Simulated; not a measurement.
Species: the lanthanum ion La3+. Configuration: [Kr] 4d10 5p6 6s2 (not the ground configuration).

Calculated with a radial shooting solver on a logarithmic mesh with Libxc functionals: scalar-relativistic Kohn-Sham, exchange-only PBE, spin-unpolarised, spherical densities, finite nucleus; Fermi nuclear charge, rms radius 4.855 fm.

Energy parts (eV):
part                  energy
total             -230899.50
kinetic            244296.86
electron-nucleus  -556996.11
Hartree             87209.32
exchange            -5409.57

Orbitals (lengths in bohr, moments of r in powers of bohr; <r^-3> diverges for s and p1/2; r(90%) holds 90 % of the orbital's charge):
| orbital | occ. | eigenvalue (eV) | <r^-3> | <r> | r(90%) |
|---|---|---|---|---|---|
| 1s | 2 | -38786.64 | - | 0.02507 | 0.0452 |
| 2s | 2 | -6205.342 | - | 0.1075 | 0.166 |
| 2p | 6 | -5565.825 | 7487 | 0.09424 | 0.153 |
| 3s | 2 | -1355.560 | - | 0.2852 | 0.419 |
| 3p | 6 | -1151.334 | 1486 | 0.2832 | 0.424 |
| 3d | 10 | -857.8385 | 203.9 | 0.2599 | 0.407 |
| 4s | 2 | -302.0160 | - | 0.6536 | 0.938 |
| 4p | 6 | -235.5157 | 318.2 | 0.6920 | 1.01 |
| 4d | 10 | -139.1963 | 35.87 | 0.7637 | 1.15 |
| 5p | 6 | -52.4137 | 55.46 | 1.682 | 2.41 |
| 6s | 2 | -23.4686 | - | 3.238 | 4.56 |

The highest occupied level is 6s at -23.469 eV. The density falls to 0.001 e/bohr^3 at r = 4.62 bohr.

Cost: the calculation behind this took 0.14 s of wall time on one thread (processor not recorded).
